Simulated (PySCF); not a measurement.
An EPR job on `[S]c1ccc(Br)cc1` [radical].

Computed with UKS B3LYP, def2-TZVP with a decontracted core on Br, pcH-1 on C H S, non-relativistic, mean-field spin-orbit, GIAO (PySCF 2.14.0). Geometry: GFN2-xTB. A driver script takes a list of jobs; this job's settings line and coordinates (Å) are shown.

Command:
```bash
OMP_NUM_THREADS=1 python probes_run.py task.json out
```

Input:
```
{"job": {"kind": "epr", "basis": "pcH-1"}, "charge": 0, "multiplicity": 2}
S     -3.123913    -0.007585    -0.074950
C     -1.407401    -0.003921    -0.034552
C     -0.695608    -1.212213    -0.015622
C      0.680455    -1.208922     0.016205
C      1.360039     0.003627     0.028768
Br     3.257019     0.006813     0.071123
C      0.674281     1.212481     0.010885
C     -0.701717     1.207963    -0.020206
H     -1.239912    -2.143887    -0.026353
H      1.230109    -2.137311     0.031301
H      1.217404     2.144849     0.021436
H     -1.249560     2.137419    -0.034061
```

Q: What does the run print?

A: 
```
UKS, coarse grid
  cycle   1  E = -3203.34265615  |g| = 1.59e+00
  cycle   2  E = -3203.28800755  |g| = 7.01e-01
  cycle   3  E = -3203.22434336  |g| = 5.94e-01
  cycle   4  E = -3203.39962553  |g| = 2.24e-01
  cycle   5  E = -3203.42694814  |g| = 4.26e-02
  cycle   6  E = -3203.42783567  |g| = 2.14e-02
  cycle   7  E = -3203.42811440  |g| = 9.53e-03
  cycle   8  E = -3203.42817521  |g| = 3.20e-03
  cycle   9  E = -3203.42819508  |g| = 1.91e-03
  cycle  10  E = -3203.42819824  |g| = 8.03e-04
UKS, final grid
  cycle   1  E = -3203.42822784  |g| = 9.79e-04
  cycle   2  E = -3203.42822750  |g| = 1.53e-03
  cycle   3  E = -3203.42822869  |g| = 2.56e-04
  cycle   4  E = -3203.42822878  |g| = 2.34e-04
  cycle   5  E = -3203.42822890  |g| = 8.82e-05
  cycle   6  E = -3203.42822891  |g| = 3.96e-05
  cycle   7  E = -3203.42822891  |g| = 7.39e-06
E = -3203.42822891 Eh   <S^2> = 0.7658 (exact 0.7500)
g shifts (ppm)      1          2          3
  rmc          -214       -214       -214
  gc             -5         47         46
  oz_so        -869      15489     152484
  total       -1088      15322     152316
hyperfine (MHz)  atom isotope    a_iso     a_fc   dipolar eigenvalues
    0   33S      24.95      14.98    -68.82    -68.40    137.21
    1   13C     -22.38     -22.98     -6.56      2.48      4.08
    2   13C      12.03      12.49    -12.21    -11.86     24.07
    3   13C     -14.23     -14.22    -10.56      4.81      5.75
    4   13C      22.71      21.94    -16.72    -15.09     31.81
    5  79Br       2.88       4.43    -39.51    -23.69     63.20
    6   13C     -14.24     -14.22    -10.57      4.81      5.76
    7   13C      12.04      12.49    -12.22    -11.87     24.09
    8    1H     -10.63     -10.56     -3.15     -2.13      5.28
    9    1H       4.34       4.29     -1.77     -0.44      2.21
   10    1H       4.34       4.29     -1.77     -0.44      2.21
   11    1H     -10.64     -10.57     -3.16     -2.13      5.29
```

rmc, gc and oz_so are the mass-correction, gauge-correction and orbital-Zeeman/spin–orbit parts of the g shift along its three principal axes; a_iso is the isotropic hyperfine coupling and a_fc its Fermi-contact part. Atoms in this output count from 0.

Q: Get g_iso from the total shifts.

A: Their mean is 55516 ppm; added to g_e = 2.002319 it gives 2.05784.

Q: How far is ⟨S²⟩ from the pure-spin value?

A: S = 0.5 gives S(S+1) = 0.75; the run has 0.7658, 0.0158 more.

Main results: ⟨S²⟩ 0.766; g_iso 2.0578.

Geometry: GFN2-xTB; no solvent, vibrations or thermal averaging. Scalar relativity, which matters for contact couplings of copper and heavier atoms, is left out.

Q: Estimate the wall time. Hardware: an Arm Neoverse V2 with one thread, on a shared host. And the peak memory of the process?

A: About 3.1 min (density and orbital grids were written too), with 1.3 GiB resident at the peak, the Python interpreter and its libraries included.
Labels such as C1 count atoms from 1, the log's own numbers from 0.
